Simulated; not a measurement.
A set of 12 reactions (substitution), with CCSD(T)/CBS values in kJ/mol:

| reaction | ΔE |
| --- | --- |
| `BNCOC` + NH₃ → `COCN` + `BN` | 1.6 |
| `O=CC1([SiH3])O[SiH2]1` + H₂Te → `O=C[TeH]` + `[SiH3]C1O[SiH2]1` | 16.5 |
| `[SiH3]C[SiH2]C=S` + NH₃ → `NC[SiH3]` + `[SiH3]C=S` | 110.6 |
| `BC(F)CC` + `O=CO` → `BC(F)OC=O` + `CC` | 37.0 |
| `BCOC#N` + H–F → `N#COCF` + BH₃ | 81.6 |
| `OCC(F)(F)C(F)F` + H–F → `OCC(F)(F)F` + `FCF` | 7.0 |
| `FC([SiH3])[O][GaH][Br]` + NH₃ → `NC(F)[SiH3]` + `[OH][GaH][Br]` | -17.3 |
| `CC[Si]C` + `[NH2][Sc]([OH])[OH]` → `C[O][Sc]([NH2])[OH]` + `C[Si]C` | 38.8 |
| `CCc1ncc[nH]1` + `OCF` → `COCF` + `Cc1ncc[nH]1` | 42.4 |
| `C/N=C/S` + `COB(O)S` → `COB(S)OC` + `N=CS` | 31.3 |
| `C#CCOC` + `CNCN` → `C#CN(C)CN` + `COC` | 11.0 |
| `BCC1CC=N1` + `OC(F)=[Se]` → `BCOC(F)=[Se]` + `C1=NCC1` | 50.4 |

Computed with an electronic-structure code on PBE0-D4/def2-TZVP structures; ΔE is electronic, products minus reactants. CBS: MP2 limit from def2 TZ/QZ plus the TZ coupled-cluster correction, frozen cores. This one scheme is used for every species. Functionals use def2-TZVPP. B3LYP here is the variant with VWN-RPA as its local correlation; programs differ in this. Elements past krypton have def2 core potentials. For Br, Ga, Sc, Se, Te outer-core shells are correlated without core-valence functions, which leaves a few kJ/mol of doubt a bond. Scalar relativity is left out up to krypton. One conformer a species, not always the lowest. Close contacts that the SMILES don't draw, and that count in the energies: Ga···F 2.17 Å in `FC([SiH3])[O][GaH][Br]`.

(1) Give the mean, mean absolute and largest difference (level minus CCSD(T)/CBS, kJ/mol) for: PBE-D4, r2SCAN-D4, B3LYP-D4, ωB97X-V, ωB97M-V, B2PLYP, PBE, r2SCAN, PBE0, B3LYP, HF/def2-TZVPP, MP2/def2-TZVPP, HF/def2-QZVPP, MP2/CBS(def2). (An estimate is asked.)

The largest T1 diagnostic in the set is 0.016, for `O=C[TeH]` (customary mark 0.02).

CCSD(T)/CBS is a level of theory with its own doubt, and the functionals carry their triple-zeta basis error, so these figures describe this set and don't rank the functionals.

## Answers

(1) Computed: 
```json
{"level": "PBE-D4", "mean": "-5.5", "mean absolute": "5.7", "largest": "-12.2"}
{"level": "r2SCAN-D4", "mean": "-5.0", "mean absolute": "5.2", "largest": "-14.4"}
{"level": "B3LYP-D4", "mean": "-6.4", "mean absolute": "6.4", "largest": "-13.4"}
{"level": "ωB97X-V", "mean": "-4.9", "mean absolute": "6.3", "largest": "-13.3"}
{"level": "ωB97M-V", "mean": "-2.6", "mean absolute": "4.0", "largest": "-9.7"}
{"level": "B2PLYP", "mean": "-6.6", "mean absolute": "6.6", "largest": "-15.0"}
{"level": "PBE", "mean": "-8.1", "mean absolute": "8.5", "largest": "-17.9"}
{"level": "r2SCAN", "mean": "-5.8", "mean absolute": "5.8", "largest": "-16.1"}
{"level": "PBE0", "mean": "-5.5", "mean absolute": "5.9", "largest": "-16.4"}
{"level": "B3LYP", "mean": "-10.6", "mean absolute": "10.6", "largest": "-22.2"}
{"level": "HF/def2-TZVPP", "mean": "-10.6", "mean absolute": "13.1", "largest": "-32.1"}
{"level": "MP2/def2-TZVPP", "mean": "1.2", "mean absolute": "2.7", "largest": "-5.8"}
{"level": "HF/def2-QZVPP", "mean": "-10.7", "mean absolute": "13.1", "largest": "-32.5"}
{"level": "MP2/CBS(def2)", "mean": "2.9", "mean absolute": "4.7", "largest": "7.7"}
```

Wall-clock times of runs on species here (2 to 15 atoms): PBE-D4/def2-TZVPP single point (45 runs), 0.2 to 9 s each on 2 to 4 threads, plus one NVIDIA H100 GPU for 5 of the runs; B3LYP-D4/def2-TZVPP single point (45 runs), 0.25 to 11 s each on 2 to 4 threads, plus one NVIDIA H100 GPU for 5 of the runs; B97M-V/def2-TZVPP single point (33 runs), 0.45 to 14 s each on 2 to 4 threads, plus one NVIDIA H100 GPU for 4 of the runs; MP2/def2-QZVPP single point (33 runs), 4.3 to 54 s each on 2 to 4 threads, plus one NVIDIA H100 GPU for 5 of the runs; PBE0-D4/def2-TZVP relaxation (45 runs), 0.76 s to 1.9 min each on 2 to 4 threads, plus one NVIDIA H100 GPU for 6 of the runs; PBE0-D4/def2-TZVP vibrational analysis (33 runs), 1.2 s to 4.1 min each on 2 to 4 threads, plus one NVIDIA H100 GPU for 4 of the runs. They ran on various AMD EPYC, Arm Neoverse and Intel Xeon processors (where recorded). Some hosts and some GPUs were shared, so the times are rough. The program was a development build.
